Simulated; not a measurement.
`B[CH2][AlH2]` + `C[NH][AlH2]` → `C[N]([AlH2])[AlH2]` + `BC`  (ligand exchange at the Al–C bond)

Program: an electronic-structure code. Geometries: PBE0-D4/def2-TZVP. ΔE: electronic, gas phase. CBS: MP2 limit from def2 TZ/QZ plus the TZ coupled-cluster correction, frozen cores. This one scheme is used for every species. DFT in def2-TZVPP. B3LYP here is the variant with VWN-RPA as its local correlation; programs differ in this.

CCSD(T)/CBS gives -49.6 kJ/mol.

Problem. Another level gave -50.1 kJ/mol. Which?
A. SCS-MP2/def2-TZVPP
B. PBE/def2-TZVPP
C. BLYP/def2-TZVPP
D. B3LYP-D4/def2-TZVPP

Solution. D. B3LYP-D4 -50.1, SCS-MP2/def2-TZVPP -54.7, BLYP -43.9, PBE -37.8 kJ/mol.

Largest T1 diagnostic among the species: 0.012.

The D4 term adds −3.9 kJ/mol with B3LYP and −2.2 kJ/mol with PBE0; it sums over pairs of atoms, weighted by their polarisabilities, and B3LYP, whose exchange is more repulsive, gets the larger term. At CCSD(T), def2-SVP lies −4.5 kJ/mol from the extrapolated value and def2-TZVPP −1.4 kJ/mol. From BLYP to BHLYP (50 % exact exchange), in def2-TZVPP and without D4, ΔE moves by −6.6 kJ/mol.

CCSD(T)/CBS has its own doubt, a few kJ/mol and more with outer-core shells, so smaller differences from it don't rank the levels.

Wall-clock times of runs on species here (7 to 11 atoms): CCSD(T)/def2-SVP single point (4 runs), 0.81 to 3.9 s each; PBE0-D4/def2-TZVP vibrational analysis (4 runs), 38 s to 3.5 min each. They ran on 2 threads of Arm Neoverse V1 or Arm Neoverse V2 (where recorded). Some hosts were shared, so the times are rough. The program was a development build.
